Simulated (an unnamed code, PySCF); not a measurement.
Series CXY, Y = amino, computed as singlets and as triplets. All species are isolated molecules in the gas phase. One relaxed conformer stands for each flexible species; it need not be the lowest. Strings in code marks are SMILES.

Quantity: adiabatic spin-state energy, in kJ/mol. HF references are unrestricted for open shells and restricted for singlets. The restricted reference of `N[C][SiH3]` is unstable towards unrestricted orbitals.

Level 1: frozen-core CCSDT(Q)/6-31g // PBE0-D3(BJ)/def2-TZVP (unnamed code)
Level 2: BLYP/cc-pVTZ // PBE0-D3(BJ)/def2-TZVP (unnamed code)
Level 3: PBE-D3(BJ)/def2-TZVP // PBE0-D3(BJ)/def2-TZVP (PySCF)
Level 4: BP86/6-31G* // PBE0-D3(BJ)/def2-TZVP (PySCF)

```csv
species,level 2,level 3,level 4
`N[C][SiH3]`: multiplicity 3 minus multiplicity 1,107.3,98.4,97.8
`[CH]N`: multiplicity 3 minus multiplicity 1,142.3,131.7,129.5
`B[C]N`: multiplicity 3 minus multiplicity 1,147.1,141.3,138.6
`N[C]S`: multiplicity 3 minus multiplicity 1,174.5,168.0,166.7
`N[C]N`: multiplicity 3 minus multiplicity 1,225.0,219.1,215.2
```

What does level 1 give for each?


- `N[C][SiH3]`: multiplicity 3 minus multiplicity 1: 87.4
- `[CH]N`: multiplicity 3 minus multiplicity 1: 110.8
- `B[C]N`: multiplicity 3 minus multiplicity 1: 137.2
- `N[C]S`: multiplicity 3 minus multiplicity 1: 145.3
- `N[C]N`: multiplicity 3 minus multiplicity 1: 214.0
